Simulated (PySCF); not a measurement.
C₅H₆O₂, SMILES O=CCC1=COC1.

Geometry: PBE0-D3(BJ)/def2-SVP. This is a generated structure with no PubChem entry under its InChIKey; it may be hypothetical. One conformer was computed; it need not be the lowest.

Calculation: TDDFT-B3LYP/def2-SVPD in PySCF.

Vertical excitations. 

Problem. Give excitation energies, oscillator strengths and character. (An estimate is asked for; the answer gives what the named calculation found.)

Solution. 
```json
[
 {"state": "S1", "energy (eV)": "4.07", "λ (nm)": "305", "f": "0.019", "main pairs": "HOMO→LUMO 66 %, HOMO−1→LUMO 31 %"},
 {"state": "S2", "energy (eV)": "4.78", "λ (nm)": "259", "f": "0.035", "main pairs": "HOMO−1→LUMO 66 %, HOMO→LUMO 31 %"},
 {"state": "S3", "energy (eV)": "6.00", "λ (nm)": "207", "f": "0.032", "main pairs": "HOMO→LUMO+2 60 %, HOMO→LUMO+1 28 %, HOMO→LUMO+3 9 %"},
 {"state": "S4", "energy (eV)": "6.10", "λ (nm)": "203", "f": "0.071", "main pairs": "HOMO→LUMO+1 42 %, HOMO→LUMO+2 39 %, HOMO→LUMO+3 14 %"},
 {"state": "S5", "energy (eV)": "6.21", "λ (nm)": "200", "f": "0.037", "main pairs": "HOMO→LUMO+3 73 %, HOMO→LUMO+1 20 %"},
 {"state": "S6", "energy (eV)": "6.64", "λ (nm)": "187", "f": "0.013", "main pairs": "HOMO→LUMO+4 92 %"},
 {"state": "S7", "energy (eV)": "6.80", "λ (nm)": "182", "f": "0.022", "main pairs": "HOMO→LUMO+5 67 %, HOMO−1→LUMO+1 21 %"},
 {"state": "S8", "energy (eV)": "6.87", "λ (nm)": "180", "f": "0.009", "main pairs": "HOMO−1→LUMO+1 70 %, HOMO→LUMO+5 19 %"},
 {"state": "S9", "energy (eV)": "7.16", "λ (nm)": "173", "f": "0.011", "main pairs": "HOMO−1→LUMO+2 61 %, HOMO→LUMO+6 13 %, HOMO−2→LUMO 10 %"},
 {"state": "S10", "energy (eV)": "7.28", "λ (nm)": "170", "f": "0.002", "main pairs": "HOMO→LUMO+6 81 %"},
 {"state": "T1", "energy (eV)": "3.46", "λ (nm)": "358", "f": "0", "main pairs": "HOMO→LUMO 67 %, HOMO−1→LUMO 23 %"},
 {"state": "T2", "energy (eV)": "3.91", "λ (nm)": "317", "f": "0", "main pairs": "HOMO−1→LUMO 51 %, HOMO→LUMO+1 40 %"},
 {"state": "T3", "energy (eV)": "4.77", "λ (nm)": "260", "f": "0", "main pairs": "HOMO→LUMO+1 46 %, HOMO→LUMO 26 %, HOMO−1→LUMO 22 %"},
 {"state": "T4", "energy (eV)": "5.90", "λ (nm)": "210", "f": "0", "main pairs": "HOMO→LUMO+2 49 %, HOMO→LUMO+3 44 %"}
]
```
Triplets are in the Tamm–Dancoff approximation, which puts them higher than full response would, so one can lie above its singlet here.
